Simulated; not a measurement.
CH₄F₂InN, SMILES `C[NH][In]([F])[F]`. The species carries charge 0 and has multiplicity 1. In: def2 effective core potential.

```xyz
9

C    -0.572   -1.093   -0.632
N     0.589   -0.365   -0.150
In    0.465    1.358    0.837
F    -1.139    1.898    1.782
F     1.943    2.561    1.173
H    -1.397   -0.998    0.076
H    -0.936   -0.759   -1.611
H    -0.336   -2.160   -0.708
H     1.384   -0.442   -0.767
```

(1) What are the harmonic wavenumbers in cm⁻¹ at PBE0-D4/def2-TZVP (finite differences of forces, unscaled)? (Estimate.)

(2) Is this a minimum?

(3) Give the ideal-gas thermochemistry at 298.15 K and 1 bar (rigid rotor, harmonic oscillator; point group C1, symmetry number 1).

(4) And at 400, 500, 600, 800 and 1000 K?

(5) Rotational constants (cm⁻¹)?

Results:

(1) Computed: 63, 91, 129, 138, 149, 247, 449, 590, 602, 624, 1091, 1117, 1133, 1382, 1458, 1485, 1511, 3013, 3069, 3120, 3606.

(2) Yes, all 21 modes are real.

(3) Zero-point energy 149.9 kJ/mol; H(298) − E = 172.6 kJ/mol; entropy 375.0 J/(mol·K), of which translation 173.8, rotation 115.0, vibration 86.2; G(298) − E = 60.8 kJ/mol. Modes under 100 cm⁻¹ are hindered rotations or soft bends, so the harmonic entropy is rough.

(4) 
| T (K) | H − E (kJ/mol) | S (J/mol/K) | G − E (kJ/mol) |
| --- | --- | --- | --- |
| 400 | 184.0 | 407.7 | 20.9 |
| 500 | 196.4 | 435.3 | -21.2 |
| 600 | 209.9 | 459.9 | -66.0 |
| 800 | 239.4 | 502.1 | -162.3 |
| 1000 | 271.4 | 537.8 | -266.4 |

(5) 0.1627, 0.06891, 0.04904.

Wall times of runs on this molecule (9 atoms): PBE0-D4/def2-TZVP relaxation, 38 s; PBE0-D4/def2-TZVP vibrational analysis, 2.3 min. They ran on 4 threads of Arm Neoverse V2. The hosts were shared, so the times are rough. The program was a development build.
